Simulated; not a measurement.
def2 core potentials replace the inner electrons of In, Sb. The geometry has C3v symmetry (within 0.05 Å) and had no frequency check at the DFT level, so a distortion to lower symmetry isn't ruled out.

Species: In13Sb13H30 nanodot (charge 0, multiplicity 1).

All values below come from PBE-D3(BJ)/def2-SVP run with an electronic-structure code. No frequencies were computed at this level.

Input:
```yaml
crystal:
  periodic: [false, false, false]
  atoms:
    - { symbol: In, position_ang: [-0.8109, -0.8109, -0.8109] }
    - { symbol: Sb, position_ang: [0.8091, 0.8091, 0.8091] }
    - { symbol: Sb, position_ang: [-2.4309, -2.4309, 0.8091] }
    - { symbol: Sb, position_ang: [-2.4309, 0.8091, -2.4309] }
    - { symbol: In, position_ang: [-0.8109, 2.4291, 2.4291] }
    - { symbol: Sb, position_ang: [0.8091, -2.4309, -2.4309] }
    - { symbol: In, position_ang: [2.4291, -0.8109, 2.4291] }
    - { symbol: In, position_ang: [2.4291, 2.4291, -0.8109] }
    - { symbol: In, position_ang: [-4.0509, -0.8109, 2.4291] }
    - { symbol: In, position_ang: [-4.0509, 2.4291, -0.8109] }
    - { symbol: Sb, position_ang: [-2.4309, 0.8091, 4.0491] }
    - { symbol: Sb, position_ang: [-2.4309, 4.0491, 0.8091] }
    - { symbol: In, position_ang: [-0.8109, -4.0509, 2.4291] }
    - { symbol: In, position_ang: [-0.8109, 2.4291, -4.0509] }
    - { symbol: Sb, position_ang: [0.8091, -2.4309, 4.0491] }
    - { symbol: Sb, position_ang: [0.8091, 4.0491, -2.4309] }
    - { symbol: In, position_ang: [2.4291, -4.0509, -0.8109] }
    - { symbol: In, position_ang: [2.4291, -0.8109, -4.0509] }
    - { symbol: Sb, position_ang: [4.0491, -2.4309, 0.8091] }
    - { symbol: Sb, position_ang: [4.0491, 0.8091, -2.4309] }
    - { symbol: Sb, position_ang: [-5.6709, 0.8091, 0.8091] }
    - { symbol: In, position_ang: [-0.8109, -0.8109, 5.6691] }
    - { symbol: In, position_ang: [-0.8109, 5.6691, -0.8109] }
    - { symbol: Sb, position_ang: [0.8091, -5.6709, 0.8091] }
    - { symbol: Sb, position_ang: [0.8091, 0.8091, -5.6709] }
    - { symbol: In, position_ang: [5.6691, -0.8109, -0.8109] }
    - { symbol: H, position_ang: [-3.4355, -3.4355, -0.1955] }
    - { symbol: H, position_ang: [-3.4355, -0.1955, -3.4355] }
    - { symbol: H, position_ang: [0.211, 3.451, 3.451] }
    - { symbol: H, position_ang: [-0.1955, -3.4355, -3.4355] }
    - { symbol: H, position_ang: [3.451, 0.211, 3.451] }
    - { symbol: H, position_ang: [3.451, 3.451, 0.211] }
    - { symbol: H, position_ang: [-5.0728, -1.8328, 3.451] }
    - { symbol: H, position_ang: [-5.0728, 3.451, -1.8328] }
    - { symbol: H, position_ang: [-3.4355, 1.8137, 5.0537] }
    - { symbol: H, position_ang: [-3.4355, 5.0537, 1.8137] }
    - { symbol: H, position_ang: [-1.8328, -5.0728, 3.451] }
    - { symbol: H, position_ang: [-1.8328, 3.451, -5.0728] }
    - { symbol: H, position_ang: [1.8137, -3.4355, 5.0537] }
    - { symbol: H, position_ang: [1.8137, 5.0537, -3.4355] }
    - { symbol: H, position_ang: [3.451, -5.0728, -1.8328] }
    - { symbol: H, position_ang: [3.451, -1.8328, -5.0728] }
    - { symbol: H, position_ang: [5.0537, -3.4355, 1.8137] }
    - { symbol: H, position_ang: [5.0537, 1.8137, -3.4355] }
    - { symbol: H, position_ang: [-6.6755, -0.1955, -0.1955] }
    - { symbol: H, position_ang: [-6.6755, 1.8137, 1.8137] }
    - { symbol: H, position_ang: [0.211, 0.211, 6.691] }
    - { symbol: H, position_ang: [-1.8328, -1.8328, 6.691] }
    - { symbol: H, position_ang: [0.211, 6.691, 0.211] }
    - { symbol: H, position_ang: [-1.8328, 6.691, -1.8328] }
    - { symbol: H, position_ang: [-0.1955, -6.6755, -0.1955] }
    - { symbol: H, position_ang: [1.8137, -6.6755, 1.8137] }
    - { symbol: H, position_ang: [-0.1955, -0.1955, -6.6755] }
    - { symbol: H, position_ang: [1.8137, 1.8137, -6.6755] }
    - { symbol: H, position_ang: [6.691, 0.211, 0.211] }
    - { symbol: H, position_ang: [6.691, -1.8328, -1.8328] }
basis:
  gaussian: { orbitals: def2-svp }
hamiltonian:
  xc: pbe
  dispersion: d3bj
relax:
  max_steps: 150
  f_tol: 0.02
scf:
  lower_state_search: "off"
```

Output:

```
Functional definition: PBE
these checks for a lower state are left out or cut short: stability, starts, cluster_reference, orbital_swaps, neighbouring_geometries, increment
9956 factors; their error is unknown
mean field evaluation 1: about -152735.7773 eV, gradient 5.7e1 eV
mean field evaluation 2: about -152655.8827 eV, gradient 1.4e2 eV
mean field evaluation 4: about -152746.0308 eV, gradient 1.5e1 eV
mean field evaluation 8: about -152746.9529 eV, gradient 3.3e-1 eV
mean field evaluation 16: about -152746.8946 eV, gradient 3.6e-3 eV
mean field -152746.89461673 eV, -5613.3448416011 hartree, gradient 3.2e-6 eV, S^2 0.000000; 0 other end points of the search recorded, 0 dependent functions left out
reference -152746.89478330 eV, -5613.3448477224 hartree; 301, 301 occupied and 525, 525 virtual orbitals, 9956 factors
relax step   1: F+E_penalty+E_count = -152751.49552368 eV  Δ(F+E_penalty+E_count) = +0.000e0 eV  max|allowed force component| = 1.460e0 eV/Å  Δτ_max = 0.0000 Å  (24 SCF iters, accepted)
these checks for a lower state are left out or cut short: stability, starts, cluster_reference, orbital_swaps, neighbouring_geometries, increment
9956 factors; their error is unknown
mean field evaluation 32: about -152748.5500 eV, gradient 1.9e-1 eV
mean field -152748.55015607 eV, -5613.4056815495 hartree, gradient 1.2e-6 eV, S^2 0.000000; 0 other end points of the search recorded, 0 dependent functions left out
reference -152748.55032597 eV, -5613.4056877934 hartree; 301, 301 occupied and 525, 525 virtual orbitals, 9956 factors
relax step   2: F+E_penalty+E_count = -152753.09592705 eV  Δ(F+E_penalty+E_count) = -1.600e0 eV  max|allowed force component| = 6.138e-1 eV/Å  Δτ_max = 0.1926 Å  (27 SCF iters, accepted)
these checks for a lower state are left out or cut short: stability, starts, cluster_reference, orbital_swaps, neighbouring_geometries, increment
9956 factors; their error is unknown
mean field -152749.12482180 eV, -5613.4268001257 hartree, gradient 9.0e-6 eV, S^2 0.000000; 0 other end points of the search recorded, 0 dependent functions left out
reference -152749.12499508 eV, -5613.4268064935 hartree; 301, 301 occupied and 525, 525 virtual orbitals, 9956 factors
relax step   3: F+E_penalty+E_count = -152753.67902078 eV  Δ(F+E_penalty+E_count) = -5.831e-1 eV  max|allowed force component| = 1.925e-1 eV/Å  Δτ_max = 0.1759 Å  (22 SCF iters, accepted)
these checks for a lower state are left out or cut short: stability, starts, cluster_reference, orbital_swaps, neighbouring_geometries, increment
9956 factors; their error is unknown
mean field -152749.28582202 eV, -5613.4327167747 hartree, gradient 1.7e-6 eV, S^2 0.000000; 0 other end points of the search recorded, 0 dependent functions left out
reference -152749.28599557 eV, -5613.4327231523 hartree; 301, 301 occupied and 525, 525 virtual orbitals, 9956 factors
relax step   4: F+E_penalty+E_count = -152753.78897042 eV  Δ(F+E_penalty+E_count) = -1.099e-1 eV  max|allowed force component| = 9.214e-2 eV/Å  Δτ_max = 0.0678 Å  (22 SCF iters, accepted)
these checks for a lower state are left out or cut short: stability, starts, cluster_reference, orbital_swaps, neighbouring_geometries, increment
9956 factors; their error is unknown
mean field -152749.31074664 eV, -5613.4336327374 hartree, gradient 1.3e-6 eV, S^2 0.000000; 0 other end points of the search recorded, 0 dependent functions left out
reference -152749.31092073 eV, -5613.4336391351 hartree; 301, 301 occupied and 525, 525 virtual orbitals, 9956 factors
relax step   5: F+E_penalty+E_count = -152753.81128678 eV  Δ(F+E_penalty+E_count) = -2.232e-2 eV  max|allowed force component| = 6.440e-2 eV/Å  Δτ_max = 0.1579 Å  (21 SCF iters, accepted)
these checks for a lower state are left out or cut short: stability, starts, cluster_reference, orbital_swaps, neighbouring_geometries, increment
9956 factors; their error is unknown
mean field evaluation 64: about -152749.3211 eV, gradient 1.9e-1 eV
mean field -152749.32117699 eV, -5613.4340160459 hartree, gradient 2.9e-6 eV, S^2 0.000000; 0 other end points of the search recorded, 0 dependent functions left out
reference -152749.32135147 eV, -5613.4340224579 hartree; 301, 301 occupied and 525, 525 virtual orbitals, 9956 factors
relax step   6: F+E_penalty+E_count = -152753.82179255 eV  Δ(F+E_penalty+E_count) = -1.051e-2 eV  max|allowed force component| = 1.630e-2 eV/Å  Δτ_max = 0.0457 Å  (22 SCF iters, accepted)
these checks for a lower state are left out or cut short: stability, starts, cluster_reference, orbital_swaps, neighbouring_geometries, increment
9956 factors; their error is unknown
mean field -152749.32510225 eV, -5613.4341602965 hartree, gradient 2.8e-6 eV, S^2 0.000000; 0 other end points of the search recorded, 0 dependent functions left out
reference -152749.32527696 eV, -5613.4341667170 hartree; 301, 301 occupied and 525, 525 virtual orbitals, 9956 factors
relax step   7: F+E_penalty+E_count = -152753.82311016 eV  Δ(F+E_penalty+E_count) = -1.318e-3 eV  max|allowed force component| = 1.427e-2 eV/Å  Δτ_max = 0.0210 Å  (22 SCF iters, accepted)
these checks for a lower state are left out or cut short: stability, starts, cluster_reference, orbital_swaps, neighbouring_geometries, increment
9956 factors; their error is unknown
mean field -152749.32605397 eV, -5613.4341952716 hartree, gradient 2.4e-6 eV, S^2 0.000000; 0 other end points of the search recorded, 0 dependent functions left out
reference -152749.32622879 eV, -5613.4342016962 hartree; 301, 301 occupied and 525, 525 virtual orbitals, 9956 factors
relax step   8: F+E_penalty+E_count = -152753.82378982 eV  Δ(F+E_penalty+E_count) = -6.797e-4 eV  max|allowed force component| = 1.306e-2 eV/Å  Δτ_max = 0.0147 Å  (16 SCF iters, accepted)
these checks for a lower state are left out or cut short: stability, starts, cluster_reference, orbital_swaps, neighbouring_geometries, increment
9956 factors; their error is unknown
mean field -152749.32771683 eV, -5613.4342563804 hartree, gradient 2.8e-6 eV, S^2 0.000000; 0 other end points of the search recorded, 0 dependent functions left out
reference -152749.32789177 eV, -5613.4342628096 hartree; 301, 301 occupied and 525, 525 virtual orbitals, 9956 factors
relax step   9: F+E_penalty+E_count = -152753.82480901 eV  Δ(F+E_penalty+E_count) = -1.019e-3 eV  max|allowed force component| = 1.059e-2 eV/Å  Δτ_max = 0.0373 Å  (22 SCF iters, accepted)
Total energy: -152753.82498396 eV, -5613.5995278990 hartree
Atom 0 at    -0.769764    -0.769764    -0.769456 Å, force     0.006342     0.006342     0.006364 eV/Å
Atom 1 at     0.852820     0.852820     0.852879 Å, force     0.006635     0.006635     0.006577 eV/Å
Atom 2 at    -2.396997    -2.396997     0.926283 Å, force    -0.006524    -0.006524     0.000555 eV/Å
Atom 3 at    -2.396887     0.925850    -2.396881 Å, force    -0.006360     0.000771    -0.006664 eV/Å
Atom 4 at    -0.802255     2.501892     2.501704 Å, force    -0.001180    -0.007382    -0.007212 eV/Å
Atom 5 at     0.925850    -2.396887    -2.396881 Å, force     0.000771    -0.006360    -0.006664 eV/Å
Atom 6 at     2.501892    -0.802255     2.501704 Å, force    -0.007382    -0.001180    -0.007212 eV/Å
Atom 7 at     2.501774     2.501774    -0.802169 Å, force    -0.007279    -0.007279    -0.001257 eV/Å
Atom 8 at    -4.184778    -0.974272     2.659956 Å, force     0.010386    -0.000069    -0.008480 eV/Å
Atom 9 at    -4.184770     2.659775    -0.974624 Å, force     0.010288    -0.008537    -0.000209 eV/Å
Atom 10 at    -2.338457     0.649203     4.057533 Å, force     0.000185     0.000850    -0.006283 eV/Å
Atom 11 at    -2.338504     4.057472     0.648867 Å, force     0.000224    -0.006166     0.000908 eV/Å
Atom 12 at    -0.974272    -4.184778     2.659956 Å, force    -0.000069     0.010386    -0.008480 eV/Å
Atom 13 at    -0.974338     2.659907    -4.184562 Å, force    -0.000088    -0.008501     0.010588 eV/Å
Atom 14 at     0.649203    -2.338457     4.057533 Å, force     0.000850     0.000185    -0.006283 eV/Å
Atom 15 at     0.649254     4.057723    -2.338424 Å, force     0.000692    -0.006528     0.000090 eV/Å
Atom 16 at     2.659775    -4.184770    -0.974624 Å, force    -0.008537     0.010288    -0.000209 eV/Å
Atom 17 at     2.659907    -0.974338    -4.184562 Å, force    -0.008501    -0.000088     0.010588 eV/Å
Atom 18 at     4.057472    -2.338504     0.648867 Å, force    -0.006166     0.000224     0.000908 eV/Å
Atom 19 at     4.057723     0.649254    -2.338424 Å, force    -0.006528     0.000692     0.000090 eV/Å
Atom 20 at    -5.491408     0.850913     0.850822 Å, force    -0.002222    -0.001582    -0.001516 eV/Å
Atom 21 at    -0.887914    -0.887914     6.066807 Å, force    -0.008952    -0.008952     0.009469 eV/Å
Atom 22 at    -0.887650     6.066932    -0.887602 Å, force    -0.008823     0.009571    -0.009060 eV/Å
Atom 23 at     0.850913    -5.491408     0.850822 Å, force    -0.001582    -0.002222    -0.001516 eV/Å
Atom 24 at     0.850843     0.850843    -5.491402 Å, force    -0.001539    -0.001539    -0.003890 eV/Å
Atom 25 at     6.066932    -0.887650    -0.887602 Å, force     0.009571    -0.008823    -0.009060 eV/Å
Atom 26 at    -3.370839    -3.370839    -0.110272 Å, force     0.004043     0.004043     0.002349 eV/Å
Atom 27 at    -3.370666    -0.110683    -3.370819 Å, force     0.004093     0.002415     0.004047 eV/Å
Atom 28 at     0.125708     3.548496     3.548093 Å, force     0.004216     0.003817     0.003838 eV/Å
Atom 29 at    -0.110683    -3.370666    -3.370819 Å, force     0.002415     0.004093     0.004047 eV/Å
Atom 30 at     3.548496     0.125708     3.548093 Å, force     0.003817     0.004216     0.003838 eV/Å
Atom 31 at     3.548168     3.548168     0.126041 Å, force     0.003833     0.003833     0.004196 eV/Å
Atom 32 at    -5.335360    -1.986650     3.487418 Å, force    -0.001253    -0.003895     0.002594 eV/Å
Atom 33 at    -5.335281     3.487205    -1.987122 Å, force    -0.001184     0.002567    -0.003868 eV/Å
Atom 34 at    -3.421334     1.661568     4.937533 Å, force    -0.004095     0.003049     0.001557 eV/Å
Atom 35 at    -3.421258     4.937675     1.661188 Å, force    -0.004160     0.001455     0.003037 eV/Å
Atom 36 at    -1.986650    -5.335360     3.487418 Å, force    -0.003895    -0.001253     0.002594 eV/Å
Atom 37 at    -1.986961     3.487316    -5.334969 Å, force    -0.003939     0.002594    -0.001306 eV/Å
Atom 38 at     1.661568    -3.421334     4.937533 Å, force     0.003049    -0.004095     0.001557 eV/Å
Atom 39 at     1.661582     4.937524    -3.421496 Å, force     0.003097     0.001556    -0.004085 eV/Å
Atom 40 at     3.487205    -5.335281    -1.987122 Å, force     0.002567    -0.001184    -0.003868 eV/Å
Atom 41 at     3.487316    -1.986961    -5.334968 Å, force     0.002594    -0.003939    -0.001306 eV/Å
Atom 42 at     4.937675    -3.421258     1.661188 Å, force     0.001455    -0.004160     0.003037 eV/Å
Atom 43 at     4.937524     1.661582    -3.421496 Å, force     0.001556     0.003097    -0.004085 eV/Å
Atom 44 at    -6.737026     0.009849     0.009960 Å, force    -0.000494     0.003552     0.003499 eV/Å
Atom 45 at    -6.564070     1.802636     1.802442 Å, force    -0.000751    -0.003853    -0.003811 eV/Å
Atom 46 at     0.204204     0.204204     6.859043 Å, force     0.005547     0.005547     0.003579 eV/Å
Atom 47 at    -2.022135    -2.022135     6.741466 Å, force     0.003379     0.003379    -0.001866 eV/Å
Atom 48 at     0.204492     6.858483     0.204993 Å, force     0.005568     0.003593     0.005527 eV/Å
Atom 49 at    -2.021446     6.742316    -2.021807 Å, force     0.003319    -0.001880     0.003423 eV/Å
Atom 50 at     0.009849    -6.737026     0.009960 Å, force     0.003552    -0.000494     0.003499 eV/Å
Atom 51 at     1.802636    -6.564070     1.802442 Å, force    -0.003853    -0.000751    -0.003811 eV/Å
Atom 52 at     0.009781     0.009781    -6.736884 Å, force     0.002682     0.002682     0.000376 eV/Å
Atom 53 at     1.801845     1.801845    -6.565243 Å, force    -0.003082    -0.003082     0.000319 eV/Å
Atom 54 at     6.858483     0.204492     0.204993 Å, force     0.003593     0.005568     0.005527 eV/Å
Atom 55 at     6.742316    -2.021446    -2.021807 Å, force    -0.001880     0.003319     0.003423 eV/Å
Dipole moment:    -0.735280    -0.735280    -0.734910 e Å
Checks for a lower state left out: stability, starts, cluster_reference, orbital_swaps, neighbouring_geometries, increment
```

Cost: about 28 core-minutes (a rough figure).
